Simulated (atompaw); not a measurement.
## Plane-wave convergence, PAW (atompaw) potential for Ac (Z = 89)

atompaw 4.2.0.5 input, output lines left out:

```
Ac 89
GGA-PBE scalarrelativistic loggrid 2001 logderivrange -5 5 251
7 7 6 4 0 0
7 1 0
6 2 1
0 0 0
c
c
c
c
c
v
v
c
c
c
c
v
v
c
c
c
v
c
3
3.00 2.55 2.45 2.00
n
n
y
3.25
n
y
0.3
n
custom rrkj vanderbiltortho gaussian
4 1 ultrasoft
2.45
3.00
3.00
3.00
3.00
3.00
2.65
```

The pseudo-atom Hamiltonian at the reference potential is diagonalised in spherical Bessel functions j_l(qr) that vanish at 20 bohr, with q² up to the cutoff. All-electron valence levels (Ry): 6s -2.9832, 7s -0.2900, 6p -1.4789, 7p -0.0870, 6d -0.1655.

**Question.** How do the lowest levels (Ry) of each channel move with the cutoff, and are there ghosts?

**Answer.**

| cutoff (Ry) | s #1 | s #2 | p #1 | p #2 | d #1 | d #2 | f #1 | f #2 | Σ f·Δε (mRy) |
| --- | --- | --- | --- | --- | --- | --- | --- | --- | --- |
| 8 | -2.9811 | -0.2843 | -1.4775 | -0.0794 | -0.1625 | 0.0453 | 0.0865 | 0.1686 | 27.2 |
| 10 | -2.9829 | -0.2889 | -1.4787 | -0.0830 | -0.1651 | 0.0451 | 0.0838 | 0.1304 | 4.9 |
| 12 | -2.9829 | -0.2898 | -1.4787 | -0.0858 | -0.1655 | 0.0451 | 0.0691 | 0.0986 | 2.3 |
| 15 | -2.9830 | -0.2898 | -1.4788 | -0.0869 | -0.1655 | 0.0451 | 0.0399 | 0.0924 | 1.1 |
| 18 | -2.9831 | -0.2899 | -1.4789 | -0.0869 | -0.1655 | 0.0450 | 0.0335 | 0.0919 | 0.4 |
| 21 | -2.9832 | -0.2899 | -1.4789 | -0.0869 | -0.1656 | 0.0450 | 0.0319 | 0.0918 | 0.3 |
| 25 | -2.9832 | -0.2899 | -1.4789 | -0.0870 | -0.1656 | 0.0450 | 0.0317 | 0.0917 | 0.1 |
| 400 | -2.9832 | -0.2900 | -1.4789 | -0.0870 | -0.1656 | 0.0450 | 0.0317 | 0.0917 | 0.0 |

Result: no extra level below or beside the all-electron valence levels (s, p, d, f tested); 10 mRy is reached at 10 Ry and 1 mRy at 18 Ry.

Run time: the atompaw run behind this needed 15 s on one thread (processor not recorded).
